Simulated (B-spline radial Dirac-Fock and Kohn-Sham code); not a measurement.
Auger decay of the 3d3/2 hole in Bk²⁺

System: berkelium as Bk²⁺ in the configuration [Rn] 5f9.

Model: independent-particle rates on relativistic LDA orbitals of the hole state (multipoles up to L = 3, Coulomb Auger matrix elements, transition energies from Dirac-Fock). Program: a B-spline atomic structure program. Kinetic energies are configuration averages from the vacuum level; the two-hole energies are estimated from single-hole states.

| transition | kinetic energy (eV) | width (meV) | share (%) |
| --- | --- | --- | --- |
| M4-M5O4 | 50.03 | 198 | 4.8 |
| M4-M5O6 | 187.2 | 134 | 3.2 |
| M4-N3N4 | 2085.7 | 191 | 4.6 |
| M4-N4N4 | 2380.3 | 180 | 4.3 |
| M4-N4N5 | 2436.6 | 349 | 8.4 |
| M4-N4N6 | 2829.4 | 226 | 5.4 |
| M4-N4N7 | 2840.7 | 263 | 6.3 |
| M4-N5N6 | 2883.0 | 273 | 6.6 |
| M4-N6N6 | 3272.5 | 271 | 6.5 |
| M4-N6N7 | 3286.3 | 772 | 18.6 |

The listed channels hold 69 % of the non-radiative rate. Summed by principal shells, of 4.16 eV in all: MNN 72.5 %, MNO 16.5 %, MMO 9.0 %, MOO 1.0 %, MNP 0.6 %, MMP 0.2 %.

Values without a named source are computed, but for edge energies of neutral atoms, which are taken from tables.
